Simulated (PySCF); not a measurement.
A survey of ²⁹Si NMR shifts

How the numbers were obtained: PBE0/pcSseg-1 with gauge-including orbitals, geometry: GFN2-xTB, in PySCF (fast rotation and ring inversion assumed for equivalent nuclei, no solvent model, one conformer, relativity neglected).

Shieldings were converted by a linear fit to measured shifts: ²⁹Si: δ = 279.94 − 0.822σ (rms 8.9 ppm, 72 shifts, 25.8 ppm with the 6 outliers that the fit left out vs TMS, solution or neat liquid). Occasional misses reach two or three times the rms, and more in compound classes unlike the fitted ones.

(1) Give the ²⁹Si shifts of `N#C[SiH3]`, `CN[SiH2]O[SiH2]N([SiH3])[SiH3]`.

(2) Order these by ²⁹Si shift, lowest first.
A. Cc1c([SiH3])ccc2cnnn12
B. CO[Si@@H](Cl)OCC(C)=O
C. F/C=C1/OC[Si@H](F)O1
D. O=CC1=C[SiH2][C@H]1Cl
E. C/N=C\[C@@H]1CC(=O)[SiH2]C1=O

## Answers

(1) 
| compound | environment | δ (ppm) |
| --- | --- | --- |
| N#C[SiH3] | silicon bonded to C, 3 H | -89.7 |
| [CH3:1][NH:2][SiH2:3][O:4][SiH2:5][N:6]([SiH3:7])[SiH3:8] | Si5: silicon bonded to N, O, 2 H | -32.3 |
| [CH3:1][NH:2][SiH2:3][O:4][SiH2:5][N:6]([SiH3:7])[SiH3:8] | Si3: silicon bonded to N, O, 2 H | -35.7 |
| [CH3:1][NH:2][SiH2:3][O:4][SiH2:5][N:6]([SiH3:7])[SiH3:8] | Si7/8: silicon bonded to N, 3 H (×2) | -50.5 |

(2) E (-95.9 ppm, silicon bonded to 2 C, 2 H, in a 5-membered ring), A (-65.7 ppm, silicon bonded to C, 3 H), B (-43.4 ppm, silicon bonded to Cl, 2 O, H), D (-32.2 ppm, silicon bonded to 2 C, 2 H, in a 4-membered ring), C (-10.5 ppm, silicon bonded to C, F, O, H, in a 5-membered ring).

Time and hardware: 7 timed runs behind this (PBE0/pcSseg-1 NMR shielding; inputs of 6 to 22 atoms) took 3.4 s to 3.6 min of wall time each (median 46 s), on one thread of various Arm Neoverse and Intel Xeon processors (where recorded). Some hosts were shared, so the times are rough.
